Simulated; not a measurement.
**Ligand exchange: C3H8AlCl + GeH3(SH) → C3H9AlS + GeH3Cl**

Species: C3H8AlCl `C[CH](C)[AlH][Cl]`, singlet; GeH3(SH), singlet; C3H9AlS `C[CH](C)[AlH][SH]`, singlet; GeH3Cl (chlorogermane) `[Cl][GeH3]`, singlet. The partners trade Cl for SH: Al–Cl and Ge–SH bonds give way to Al–SH and Ge–Cl.

Shapes, held fixed at every level: PBE0-D4/def2-TZVP. Flexible molecules stand in one conformer, not always the lowest. Programs: an electronic-structure code. Electronic energies: no zero-point or thermal term.

**Question.** Estimate ΔE of this reaction.

**Answer.** The highest level, CCSD(T)/def2-TZVPP, gives ΔE = +21.5 kJ/mol; the levels span +19.4 to +25.8. The column of differences is taken from that level and isn't an error. No measured value is set beside it here. Relativity is left out for Ge. Outer-core shells of Ge are correlated, in sets that cover them unevenly.

| level | kind | ΔE (kJ/mol) | less CCSD(T)/def2-TZVPP |
| --- | --- | --- | --- |
| PBE-D4/def2-TZVPP | GGA | +19.4 | -2.1 |
| r2SCAN-D4/def2-TZVPP | meta-GGA | +21.3 | -0.2 |
| wB97X-V/def2-TZVPP | range-separated hybrid | +21.4 | -0.1 |
| B2PLYP/def2-TZVPP | double hybrid | +22.4 | +0.9 |
| MP2/def2-SVP | perturbation theory | +25.8 | +4.3 |
| CCSD(T)/def2-SVP | coupled cluster or CI | +24.8 | +3.3 |
| CCSD(T)/def2-TZVPP | coupled cluster or CI | +21.5 | 0.0 |

Timing: 27 timed runs behind this (inputs of 5 to 14 atoms) took 0.7 s to 15 min of wall time each (median 5.5 s), on 2 to 4 threads of Arm Neoverse V1 (where recorded). Of these: PBE-D4/def2-TZVPP single point (4 runs), 1 to 4 s each; CCSD(T)/def2-TZVPP single point (4 runs), 4.3 s to 15 min each. Each time covers all that its run computed. Some hosts were shared, so the times are rough. The program was a development build.
